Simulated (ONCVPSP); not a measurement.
## Configuration tests for americium (ONCV)

```
Element                 : Am (Z = 95)
Generator               : ONCVPSP 4.0.1
Type                    : optimised norm-conserving Vanderbilt (ONCV)
Functional              : LDA (Perdew-Wang 92)
Relativity              : scalar-relativistic
Frozen core             : [Xe] 4f14 5d10 5f6
Valence charge          : 11
Reference configuration : 6s2 6p6 6d1 7s1.5 7p0.5
Partial waves           : 6s+7s: rc 2.50 bohr, ncon 4, nbas 8, qcut 3.7 1/bohr, 2 projectors; 6p+7p: rc 3.15 bohr, ncon 5, nbas 8, qcut 3.9 1/bohr, 2 projectors; 6d: rc 3.15 bohr, ncon 4, nbas 9, qcut 4.6 1/bohr, 2 projectors, debl 2.1 Ha
Local potential         : polynomial inside 2.05 bohr (lpopt 5, dvloc0 0 Ha)
Core correction         : none
```

Energies are relative to the spin-unpolarised reference configuration 6s2 6p6 6d1 7s1.5 7p0.5; without spin polarisation the order of configurations can differ from experiment.

```
valence configuration  charge  ΔE all-electron (eV)  error AE − PS (meV)
  6s2 6p6 6d1 7s2 7p0       0                -1.745                 +0.9
  6s2 6p6 6d1 7s1 7p0      +1                 5.522                 -1.8
  6s2 6p6 6d1 7s0 7p0      +2                18.469                 -1.8
6s2 6p6 6d1 7s1.5 7p0    +0.5                 1.212                 -0.1
```

Levels in the configuration 6s2 6p6 6d1 7s0 7p0:

| level | all-electron (eV) | pseudo (eV) |
| --- | --- | --- |
| 6s | -68.099 | -68.440 |
| 6p | -39.242 | -39.449 |
| 6d | -14.735 | -14.771 |

Timing: the ONCVPSP run behind this needed 5.9 s on one thread (processor not recorded).
